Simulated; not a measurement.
Reactions of C$_{2}$H$_{9}$NSSi (`NC(S)C[SiH3]`).

Computed with an electronic-structure code on PBE0-D4/def2-TZVP structures; ΔE is electronic, products minus reactants. CCSD(T)/CBS adds triple-zeta CCSD(T) − MP2 to the extrapolated MP2 energy (def2 sets, frozen cores). This one scheme is used for every species. Functionals use def2-TZVPP. For As, Br, Mg outer-core shells are correlated without core-valence functions, which leaves a few kJ/mol of doubt a bond. Scalar relativity is left out up to krypton. Each species was taken in one conformer, which may not be the lowest.

```csv
reaction,ωB97X-V (eV),CCSD/CBS(def2) (eV),CCSD(T)/CBS(def2) (eV)
`NC(S)C[SiH3]` + arsine → `[SiH3]C[AsH2]` + `NCS`,-0.01,-0.05,-0.04
`NC(S)C[SiH3]` + `NC(N)O` → `NC(O)N[SiH3]` + `CC(N)S`,-0.52,-0.54,-0.52
`NC(S)C[SiH3]` + `[OH][Mg][OH]` → `[OH][Mg][O][SiH3]` + `CC(N)S`,-1.29,-1.37,-1.33
`NC(S)C[SiH3]` + `O[SiH2]S` → `[SiH3]O[SiH2]S` + `CC(N)S`,-1.09,-1.15,-1.11
`NC(S)C[SiH3]` + silanol → `NC(S)O[SiH3]` + `C[SiH3]`,0.07,0.16,0.17
`NC(S)C[SiH3]` + `FCSS` → `FC([SiH3])SS` + `CC(N)S`,0.15,0.15,0.14
`NC(S)C[SiH3]` + H–F → `NC(F)S` + `C[SiH3]`,0.04,0.21,0.25
`NC(S)C[SiH3]` + `[OH][AlH2]` → `[AlH2][O]C[SiH3]` + `NCS`,0.82,0.88,0.92
`NC(S)C[SiH3]` + `O[SiH](Br)O[SiH3]` → `[SiH3]O[SiH](Br)O[SiH3]` + `CC(N)S`,-1.11,-1.18,-1.13
```

Largest T1 diagnostic: 0.013, for `[AlH2][O]C[SiH3]`.

Wall times of runs on species here (2 to 14 atoms): PBE0-D4/def2-TZVPP single point (22 runs), 0.15 to 6.5 s each on 2 to 4 threads, plus one NVIDIA H100 GPU for one of the runs; PBE0-D4/def2-TZVP vibrational analysis (19 runs), 1.2 s to 3.6 min each on 2 to 4 threads. They ran on various AMD EPYC, Arm Neoverse and Intel Xeon processors (where recorded). Some hosts and some GPUs were shared with other jobs. The program was a development build.
